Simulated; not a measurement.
Bk+, 96 electrons, occupied as [Rn] 5f9 7s1 (the NIST ground configuration). All-electron calculation, scalar-relativistic Kohn-Sham, Slater X-alpha with alpha = 0.667, spin-polarised, spherical densities, finite nucleus; open shells are filled with parallel spins first (spin-orbit coupling, left out, can overturn this in heavy ions); Fermi nuclear charge, rms radius 5.82 fm (estimated from 0.836 A^(1/3) + 0.57 fm). Program: a radial shooting solver on a logarithmic mesh with Libxc functionals.

Normalised radial functions P(r) = r R(r), r in bohr:

r           6s up    5f up    7s up
0.00115    0.0872   0.0000   0.0280
0.001349   0.0952   0.0000   0.0306
0.001583   0.1034   0.0000   0.0333
0.001843   0.1113   0.0000   0.0358
0.002163   0.1194   0.0000   0.0384
0.002538   0.1270   0.0000   0.0408
0.002979   0.1337   0.0000   0.0430
0.003496   0.1389   0.0000   0.0447
0.004102   0.1420   0.0000   0.0456
0.004814   0.1421   0.0000   0.0457
0.005649   0.1384   0.0000   0.0445
0.006629   0.1298   0.0000   0.0417
0.007779   0.1152   0.0001   0.0370
0.009129   0.0937   0.0001   0.0301
0.01071    0.0646   0.0002   0.0208
0.01257    0.0278   0.0004   0.0089
0.01475   -0.0160   0.0007  -0.0052
0.01731   -0.0650   0.0013  -0.0209
0.02032   -0.1153   0.0022  -0.0371
0.02365   -0.1595   0.0036  -0.0513
0.02776   -0.1950   0.0062  -0.0627
0.03257   -0.2106   0.0104  -0.0677
0.03822   -0.1977   0.0172  -0.0635
0.04486   -0.1498   0.0278  -0.0481
0.05264   -0.0662   0.0441  -0.0212
0.06177    0.0447   0.0684   0.0145
0.07249    0.1631   0.1029   0.0526
0.08507    0.2585   0.1498   0.0831
0.09983    0.2953   0.2101   0.0948
0.1172     0.2455   0.2822   0.0785
0.1375     0.1036   0.3604   0.0327
0.1613    -0.1000   0.4336  -0.0329
0.1893    -0.2980   0.4855  -0.0964
0.2222    -0.4047   0.4962  -0.1298
0.2607    -0.3522   0.4469  -0.1114
0.3035    -0.1456   0.3333  -0.0434
0.3562     0.1717   0.1439   0.0594
0.418      0.4633  -0.1017   0.1512
0.4905     0.5882  -0.3725   0.1854
0.5756     0.4633  -0.6275   0.1356
0.6755     0.1098  -0.8267   0.0123
0.7927    -0.3533  -0.9427  -0.1386
0.9303    -0.7680  -0.9682  -0.2557
1.092     -1.0116  -0.9151  -0.2893
1.281     -1.0425  -0.8068  -0.2206
1.503     -0.8998  -0.6702  -0.0647
1.764     -0.6674  -0.5287   0.1389
2.07      -0.4288  -0.3983   0.3423
2.43      -0.2384  -0.2875   0.5037
2.851     -0.1136  -0.1988   0.5953
3.346     -0.0457  -0.1313   0.6070
3.895     -0.0161  -0.0841   0.5503
4.571     -0.0043  -0.0491   0.4401
5.364     -0.0009  -0.0263   0.3090
6.295     -0.0001  -0.0126   0.1882
7.387     0.0000  -0.0053   0.0978
8.669     0.0000  -0.0019   0.0427
10.17     0.0000  -0.0006   0.0153
11.94     0.0000  -0.0001   0.0044

6s up: eigenvalue -60.902 eV, 5 radial nodes at r = 0.0140, 0.0581, 0.150, 0.328, 0.703 bohr, <r> = 1.33 bohr, 90 % of the charge inside 1.89 bohr. 5f up: eigenvalue -10.089 eV, 1 radial node at r = 0.392 bohr, <r> = 1.23 bohr, 90 % of the charge inside 2.01 bohr. 7s up: eigenvalue -9.257 eV, 6 radial nodes at r = 0.0139, 0.0581, 0.149, 0.326, 0.685, 1.59 bohr, <r> = 3.62 bohr, 90 % of the charge inside 5.23 bohr.

The run behind this took 0.29 s on one thread (processor not recorded).
